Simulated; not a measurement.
Species: the niobium ion Nb3+. Configuration: [Kr] 4d2 (the NIST ground configuration). Calculated with a radial shooting solver on a logarithmic mesh with Libxc functionals: scalar-relativistic Kohn-Sham, PBE, spin-polarised, spherical densities, finite nucleus; open shells are filled with parallel spins first (spin-orbit coupling, left out, can overturn this in heavy ions); Fermi nuclear charge, rms radius 4.324 fm.

Normalised radial functions P(r) = r R(r), r in bohr:

```
   r/bohr * 4s up, o 4p up (the largest magnitude, 1.08, reaches the edge; | marks zero, & curves that meet)
 0.001227                             o*
 0.001406                             o*
 0.001611                             o*
 0.001831                             o*
 0.002097                             o *
 0.002403                             o *
 0.002753                             o *
 0.003154                             o *
 0.003585                             o *
 0.004107                             o  *
 0.004705                             o  *
  0.00539                             o  *
 0.006176                             o   *
 0.007075                             o   *
 0.008042                             o   *
 0.009213                             |o   *
  0.01056                             |o   *
  0.01209                             |o   *
  0.01385                             |o   *
  0.01575                             |o    *
  0.01804                             | o   *
  0.02067                             | o  *
  0.02368                             |  o *
  0.02713                             |  o *
  0.03083                             |   &
  0.03533                             |  * o
  0.04047                             |*   o
  0.04637                             *     o
  0.05312                           * |      o
  0.06038                         *   |       o
  0.06917                       *     |       o
  0.07925                      *      |       o
   0.0908                    *        |       o
    0.104                    *        |      o
   0.1192                    *        |     o
   0.1355                     *       |   o
   0.1552                        *    |o
   0.1778                           o*|
   0.2037                        o    |  *
   0.2334                    o        |       *
   0.2652                  o          |          *
   0.3039                o            |             *
   0.3482                o            |             *
   0.3989                  o          |           *
    0.457                      o      |       *
   0.5194                           o |*
    0.595                      *      |   o
   0.6817               *             |          o
    0.781        *                    |                o
   0.8948    *                        |                     o
    1.017  *                          |                        o
    1.165   *                         |                        o
    1.335      *                      |                      o
    1.529           *                 |                   o
    1.752                *            |               o
    2.007                     *       |          o
    2.282                        *    |       o
    2.614                          *  |    o
    2.995                            *| o
    3.431                             *o
    3.931                             &
    4.468                             &
    5.119                             &
    5.864                             &
```

4s up: eigenvalue -89.538 eV, 3 radial nodes at r = 0.0458, 0.185, 0.531 bohr, <r> = 1.15 bohr, 90 % of the charge inside 1.67 bohr. 4p up: eigenvalue -65.308 eV, 2 radial nodes at r = 0.165, 0.543 bohr, <r> = 1.27 bohr, 90 % of the charge inside 1.88 bohr.

Run time: the run behind this took 0.19 s on one thread (processor not recorded).
